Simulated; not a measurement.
Frontier orbitals of C$_{5}$H$_{14}$ClNO$_{2}$Zr (`C[O][Zr]([Cl])([NH]C(C)C)[O]C`).

The species carries charge 0 and has multiplicity 1. Correlated methods include outer-core shells of Zr, which these sets cover unevenly. Zr takes the def2 core potential. Geometry: relaxed with PBE0-D4/def2-TZVP. It is one conformer, not always the lowest. Basis def2-TZVPP.

Orbital energies of one run (eV). Highest occupied ones, from the top: -6.91, -8.33, -8.48, -8.63, -8.69, -9.08, -9.16, -9.38, -9.72, -10.12, -10.42, -10.83, -11.21, -12.33. Empty: -0.11, 0.23, 0.36, 0.62, 0.84, 0.95.

(1) Which functional gave them?
A. r2SCAN0
B. HSE06 (plane-wave form)
C. ωB97X-V
D. LDA (SPW92)

Answers

(1) A. HOMO energies: r2SCAN0 -6.91, ωB97X-V -9.09, HSE06 -6.33, LDA (SPW92) -5.59 eV.

Wall-clock time of a run on this molecule: PBE0-D4/def2-TZVP relaxation, 3.8 min. It ran on one NVIDIA H100 GPU, with 4 threads (processor not recorded). Shared GPU; development build.
